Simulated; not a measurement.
Q: Hs, 108 electrons, occupied as [Rn] 5f14 6d6 7p2 (not the ground configuration). All-electron calculation, Dirac Kohn-Sham, LDA (Slater exchange, Perdew-Wang correlation), spin-unpolarised, spherical densities, finite nucleus; open shells fill j = l - 1/2 first; Fermi nuclear charge, rms radius 5.97 fm (estimated from 0.836 A^(1/3) + 0.57 fm). Program: a radial shooting solver on a logarithmic mesh with Libxc functionals. Some entries of the table are withheld. Estimate them.

| orbital | occ. | eigenvalue (hartree) | <r^2> (bohr^2) |
|---|---|---|---|
| 1s1/2 | 2 | -6370.567 | 0.0001603 |
| 2s1/2 | 2 | -1271.557 | 0.002292 |
| 2p1/2 | 2 | -1237.054 | 0.001499 |
| 2p3/2 | 4 | -912.8376 | 0.002648 |
| 3s1/2 | 2 | -336.9328 | 0.01505 |
| 3p1/2 | 2 | -320.1867 | 0.01320 |
| 3p3/2 | 4 | -242.4709 | 0.01918 |
| 3d3/2 | 4 | -216.0475 | 0.01409 |
| 3d5/2 | 6 | -202.1497 | 0.01562 |
| 4s1/2 | 2 | -93.98706 | 0.06790 |
| 4p1/2 | 2 | -85.89823 | (1) |
| 4p3/2 | 4 | -64.08288 | (2) |
| 4d3/2 | 4 | -51.39111 | 0.08666 |
| 4d5/2 | 6 | -47.73220 | 0.09379 |
| 4f5/2 | 6 | -31.02143 | 0.08154 |
| 4f7/2 | 8 | -29.96176 | 0.08470 |
| 5s1/2 | 2 | -23.33656 | 0.2666 |
| 5p1/2 | 2 | (3) | 0.2786 |
| 5p3/2 | 4 | (4) | 0.3810 |
| 5d3/2 | 4 | -8.54841 | (5) |
| 5d5/2 | 6 | -7.67141 | (6) |
| 6s1/2 | 2 | -3.88616 | 1.181 |
| 6p1/2 | 2 | -2.69595 | 1.389 |
| 5f5/2 | 6 | -1.71099 | 0.7417 |
| 6p3/2 | 4 | -1.57356 | 2.094 |
| 5f7/2 | 8 | -1.54566 | 0.7826 |
| 6d3/2 | 4 | -0.30387 | 4.461 |
| 6d5/2 | 2 | -0.23060 | 5.345 |
| 7p1/2 | 2 | -0.13601 | 14.49 |
| 7p3/2 | 0 | -0.06422 | 26.32 |

A: 
(1) 4p1/2 <r^2> (bohr^2): 0.06613
(2) 4p3/2 <r^2> (bohr^2): 0.09067
(3) 5p1/2 eigenvalue (hartree): -19.79861
(4) 5p3/2 eigenvalue (hartree): -13.71826
(5) 5d3/2 <r^2> (bohr^2): 0.4395
(6) 5d5/2 <r^2> (bohr^2): 0.4780

The run behind this took 0.19 s of wall time on one thread (processor not recorded).
